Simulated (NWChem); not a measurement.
|  | SMILES | formula | geometry optimised at |
|---|---|---|---|
| A | [F][Ag] | AgF | PBE0-D3(BJ)/def2-TZVP |
| B | N[SiH2][SiH2]O | Si2NH7O | PBE-D3(BJ)/def2-SVP |
| C | C1CCCCC1 | C6H12 | B3LYP/6-31G* (spherical d) |
| D | C([SiH2]Cl)F | CH4ClFSi | PBE0/def2-SVP |

Q: Rank by dipole moment, lowest first, as NWChem gives it at PBE/def2-SVP; def2 core potentials past Kr. Flexible species stand in one conformer each, which need not be the lowest.

A: C (0.00 D), B (1.36 D), D (2.04 D), A (4.56 D)
